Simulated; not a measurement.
Co3(CO)9(mu3-CBr) (Co3C10BrO9) was relaxed with PBE-D4 (def2-SVP) in these states: charge +1 doublet, neutral singlet. The geometries follow in no particular order.

A:

```xyz
23

C    -0.604   -0.526   -0.990
Br   -1.495   -1.303   -2.453
Co    1.195    0.029   -0.772
C     2.422    0.391    0.515
O     3.201    0.597    1.343
C     1.279    1.487   -1.753
O     1.409    2.415   -2.434
C     1.971   -1.117   -1.895
O     2.475   -1.811   -2.670
Co   -0.317   -1.149    0.776
C     0.887   -2.413    0.557
O     1.630   -3.297    0.464
C    -1.772   -2.167    0.945
O    -2.676   -2.880    1.041
C     0.085   -0.556    2.443
O     0.320   -0.162    3.504
Co   -0.909    1.094   -0.055
C    -2.369    0.750    0.863
O    -3.364    0.600    1.439
C    -1.623    2.045   -1.384
O    -2.147    2.647   -2.219
C    -0.074    2.283    1.031
O     0.477    3.043    1.705
```

B:

```tsv
atom	x (Å)	y (Å)	z (Å)
C1	0.4962	-0.4191	-1.1571
Br2	1.4570	-1.0194	-2.6063
Co3	-0.8212	-1.1590	-0.0634
C4	-2.1084	-1.3341	1.2391
O5	-2.9228	-1.4497	2.0374
C6	0.5009	-1.8354	1.2149
O7	0.7424	-2.7568	1.8815
C8	-1.1654	-2.6229	-1.0441
O9	-1.3656	-3.5610	-1.6745
Co10	-0.3295	1.1901	-0.7082
C11	-1.9737	0.1376	-0.9915
O12	-3.0330	0.2339	-1.4635
C13	-0.1932	1.9867	-2.3102
O14	-0.0864	2.4857	-3.3384
C15	-1.3272	2.4493	0.1879
O16	-1.9633	3.2376	0.7244
Co17	1.1891	-0.0517	0.7227
C18	1.2616	1.8564	0.2169
O19	1.8911	2.8204	0.3791
C20	2.9233	-0.4834	0.4379
O21	4.0216	-0.7562	0.2502
C22	1.3427	0.3898	2.4787
O23	1.4637	0.6613	3.5865
```

**Question.** Judge from the bond lengths which geometry belongs to which state (an estimate).

**Answer.** A is the neutral singlet (Co17–C18 1.759 Å, Co10–C11 1.759 Å, Co3–C6 1.759 Å); B is the charge +1 doublet (Co17–C18 1.975 Å, Co10–C11 1.973 Å, Co3–C6 1.959 Å).

Of two timed runs behind this (PBE-D4/def2-SVP relaxation; inputs of 23 atoms), the shorter took 33 s of wall time and the longer 2.8 min, on one NVIDIA H100 GPU, with 2 threads of AMD EPYC 7R13. Launch command: `dft run in.yaml --threads 2 --pin off --events-out ev --progress --plain --max-ram 22528MiB --backend cuda --devices 0, --max-vram 18GiB`. The hosts and some GPUs were shared, and the program was a development build.
